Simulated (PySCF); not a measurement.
H$_{6}$AlN, singlet, at a GFN2-xTB geometry (such geometries of metal compounds can be far from the true shape).

Here is a job for PySCF.
```python
from pyscf import gto, scf, dft, tdscf

mol = gto.M(
    atom='''
Al   -0.643903   -0.123823    0.469415
H     0.102186   -0.785350    1.682423
H    -1.098604    1.373046    0.604630
H    -1.442975   -1.056794   -0.508696
N     0.994967    0.191333   -0.725347
H     0.721601    0.631435   -1.601314
H     1.456499   -0.689530   -0.941692
H     1.667259    0.797562   -0.260322
''',
    basis='6-31g*',
    charge=0,
    spin=0,
    verbose=4,
)

mf = dft.RKS(mol)
mf.xc = 'wb97x'
mf.kernel()
td = mf.TDA()
td.nstates = 10
td.kernel()
td.analyze()
```

Question: Give the nuclear repulsion energy at the level WB97X/6-31G*, TDA (PySCF).

Answer: 62.5924 Eh

Question: Predict the total energy from WB97X/6-31G*, TDA.

Answer: -300.7517 Eh

Question: Roughly what does it cost on one core?

Answer: very roughly 24 core-seconds.
